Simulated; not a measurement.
fac-[Mn(NCS)3(NH3)3]- (C3H9MnN6S3⁻), relaxed as a doublet with UKS PBE-D4/def2-SVP, starting from the GFN2-xTB geometry. Force threshold 0.03 eV/Å.

The highest occupied level of the charge -1 doublet lies above zero (up to 0.53 eV). By energy differences its removal costs 2.40 eV (vertical, to the charge 0 triplet, at PBE0-D4/def2-TZVP). The relaxation made no stability test and no search for a lower SCF solution. At PBE-D4/def2-SVP a quartet of charge -1 lies 0.36 eV below the doublet, each at its own geometry.

Start:

```
atom    x (Å)    y (Å)    z (Å)
 Mn1   0.2080   0.1653   0.2586
  N2   1.9177  -0.5364   0.6355
  C3   2.8155  -1.2855   0.5106
  S4   4.0107  -2.3293   0.3013
  N5  -1.8824   0.8195  -0.3757
  H6  -2.4021   0.3385  -1.1040
  H7  -1.7835   1.7966  -0.6464
  H8  -2.4385   0.8030   0.4776
  N9   0.6883   1.9738   0.0326
 C10   0.7318   3.0225  -0.4986
 S11   0.7593   4.4299  -1.2596
 N12  -0.4993  -2.0027   0.3083
 H13  -1.0760  -2.4023  -0.4263
 H14  -0.9973  -2.0975   1.1921
 H15   0.3503  -2.5594   0.3858
 N16  -0.4530   0.2699   2.0217
 C17  -1.2328   0.1014   2.8860
 S18  -2.3261  -0.1566   4.0260
 N19   0.7844  -0.0849  -1.9336
 H20   0.9909   0.8573  -2.2613
 H21   0.1680  -0.5285  -2.6082
 H22   1.6662  -0.5949  -1.9227
```

(1) Estimate the energy that the relaxation releases and the steps that it takes.

(2) Does the start keep its bonding?

(3) Predict the relaxed structure.

Results:

(1) 0.53 eV, in 10 steps; 32 s on 2 threads of AMD EPYC 7R13 on a shared host and a share (18 GiB) of an NVIDIA H100 80GB HBM3. No frequencies were taken in this run, so the end may be a saddle point.

(2) By distances, no bond broke or formed. The bond that changes most is Mn1–N12, from 2.28 to 2.10 Å (atoms count from 1).

(3) 
| atom | x (Å) | y (Å) | z (Å) |
| --- | --- | --- | --- |
| Mn1 | 0.135 | 0.108 | 0.170 |
| N2 | 1.863 | -0.638 | 0.522 |
| C3 | 2.829 | -1.351 | 0.464 |
| S4 | 4.136 | -2.332 | 0.371 |
| N5 | -1.786 | 0.763 | -0.369 |
| H6 | -2.351 | 0.314 | -1.103 |
| H7 | -1.667 | 1.755 | -0.628 |
| H8 | -2.338 | 0.750 | 0.504 |
| N9 | 0.604 | 1.945 | -0.097 |
| C10 | 0.696 | 3.044 | -0.576 |
| S11 | 0.812 | 4.534 | -1.242 |
| N12 | -0.485 | -1.896 | 0.269 |
| H13 | -1.071 | -2.342 | -0.451 |
| H14 | -0.980 | -1.981 | 1.171 |
| H15 | 0.382 | -2.450 | 0.356 |
| N16 | -0.572 | 0.190 | 1.947 |
| C17 | -1.308 | 0.060 | 2.889 |
| S18 | -2.321 | -0.126 | 4.161 |
| N19 | 0.725 | -0.091 | -1.836 |
| H20 | 0.943 | 0.870 | -2.145 |
| H21 | 0.133 | -0.523 | -2.559 |
| H22 | 1.621 | -0.603 | -1.816 |
Bond lengths: 6 × Mn–N 1.91 to 2.10 Å; 3 × C–N 1.20 Å; 3 × C–S 1.64 Å; 9 × H–N 1.03 Å.
